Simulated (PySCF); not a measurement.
# Electron correlation in Po⁺ (polonium, charge +1)

[Xe] 4f14 5d10 6s2 6p3, high-spin 4S determinant. Computed with PySCF 2.14 in def2-QZVPPD with the def2 core potential (60 electrons) (8s7p5d4f1g, 91 functions), with a scalar-relativistic core potential. Frozen: nothing; 23 electrons correlated.

MP2 pair energies summed by pair of shells (mhartree):

| pair | energy | share (%) |
| --- | --- | --- |
| 5d-5d | -283.94 | 44.4 |
| 5d-6s | -79.02 | 12.4 |
| 5p-5d | -72.50 | 11.3 |
| 5d-6p | -70.86 | 11.1 |
| 6s-6p | -37.77 | 5.9 |
| 5p-5p | -29.71 | 4.6 |
| 5s-5d | -15.77 | 2.5 |
| 6p-6p | -12.15 | 1.9 |
| 5s-5p | -9.73 | 1.5 |
| 5p-6s | -8.99 | 1.4 |
| 6s-6s | -7.71 | 1.2 |
| 5p-6p | -6.83 | 1.1 |
| 5s-5s | -2.68 | 0.4 |
| 5s-6s | -0.98 | 0.2 |
| 5s-6p | -0.63 | 0.1 |

Total MP2 correlation energy: -639.26 mhartree.

Same-spin part -232.24 and opposite-spin part -407.01 mhartree; SCS-MP2 scales them by 1/3 and 6/5 to -565.83 mhartree.

The basis has no tight functions for the innermost shells, so their pair energies are far from complete.

This basis was not built for core-valence correlation, so the inner-shell part is incomplete.

Spin-orbit coupling is strong in this species, so the high-spin LS determinant is a model state.
